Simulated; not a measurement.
Calculated with an electronic-structure code (gas phase, PBE0-D4/def2-TZVP geometries, no zero-point term in ΔE). CCSD(T)/CBS is the MP2 limit (def2-TZVPP, def2-QZVPP) plus CCSD(T) − MP2 in def2-TZVPP, frozen cores. DFT in def2-TZVPP. B3LYP here is the variant with VWN-RPA as its local correlation; programs differ in this. Elements past krypton have def2 core potentials. For Nb outer-core shells are correlated without core-valence functions, which leaves a few kJ/mol of doubt a bond. Each species was taken in one conformer, which may not be the lowest.

Consider the redistribution: `[O]=[Nb]([F])([Cl])[Cl]` + `N[SiH2]CO` → `[NH2][Nb](=[O])([Cl])[Cl]` + `OC[SiH2]F`.

`[O]=[Nb]([F])([Cl])[Cl]`:

Cartesian coordinates in Å:
```
O -0.556 -1.006 -1.298
Nb -0.059 0.027 -0.074
F -0.820 1.682 -0.400
Cl -0.779 -0.839 1.905
Cl 2.214 0.136 -0.133
```

`N[SiH2]CO`:

Z-matrix (Å, degrees):
```
Si
C 1 1.884
N 1 1.733 2 104.8
H 1 1.493 2 110.3 3 -124.0
H 1 1.486 2 111.8 3 114.1
O 2 1.419 1 109.8 3 -43.6
H 2 1.094 1 111.0 3 -162.9
H 2 1.102 1 110.5 3 79.5
H 3 1.007 1 118.8 2 141.9
H 3 1.009 1 119.8 2 -78.1
H 6 0.966 2 106.9 1 34.1
```

`[NH2][Nb](=[O])([Cl])[Cl]`:

Z-matrix (Å, degrees):
```
Nb
O 1 1.681
Cl 1 2.301 2 110.6
N 1 1.940 2 103.7 3 117.9
Cl 1 2.301 2 110.6 3 -124.2
H 4 1.012 1 123.9 2 -180.0
H 4 1.010 1 125.1 2 -0.0
```

`OC[SiH2]F`:

Z-matrix (Å, degrees):
```
C
Si 1 1.876
O 1 1.422 2 111.4
H 1 1.095 2 109.6 3 -117.9
H 1 1.100 2 111.0 3 125.2
F 2 1.608 1 106.2 3 -54.9
H 2 1.486 1 112.2 3 -172.8
H 2 1.482 1 111.8 3 61.8
H 3 0.961 1 108.4 2 58.0
```

CCSD(T)/CBS gives -7.4 kcal/mol.

**Question.** Another level gave -4.5 kcal/mol. Which?
A. BLYP-D4/def2-TZVPP
B. CCSD(T)/def2-TZVPP
C. revPBE-D4/def2-TZVPP
D. B3LYP-D4/def2-TZVPP

**Answer.** A. BLYP-D4 -4.5, revPBE-D4 -2.7, B3LYP-D4 -5.5, CCSD(T)/def2-TZVPP -6.9 kcal/mol.

Largest T1 diagnostic among the species: 0.021, so the coupled-cluster value is less sure than usual.

Leaving LDA and LC-ωPBE aside and taking each functional with its dispersion term where it has one, the values, not all of them listed here, spread over 3.9 kcal/mol, from BHLYP-D4 to revPBE-D4. At CCSD(T), def2-SVP lies +1.9 kcal/mol from the extrapolated value and def2-TZVPP +0.5 kcal/mol.

CCSD(T)/CBS has its own doubt, a few kJ/mol and more with outer-core shells, so smaller differences from it don't rank the levels.

Wall times of runs on species here (5 to 11 atoms): BLYP-D4/def2-TZVPP single point (4 runs), 1.6 to 3 s each; PBE-D4/def2-TZVPP single point (4 runs), 1.7 to 3.6 s each; BHLYP-D4/def2-TZVPP single point (4 runs), 2.4 to 4.2 s each; CCSD(T)/def2-SVP single point (4 runs), 3.4 to 5.5 s each; PBE0-D4/def2-TZVP relaxation (4 runs), 14 to 36 s each; PBE0-D4/def2-TZVP vibrational analysis (4 runs), 55 s to 3.1 min each. They ran on 2 to 4 threads of Arm Neoverse V1 or Intel Xeon Platinum 8581C (where recorded). Some hosts were shared with other jobs. The program was a development build.
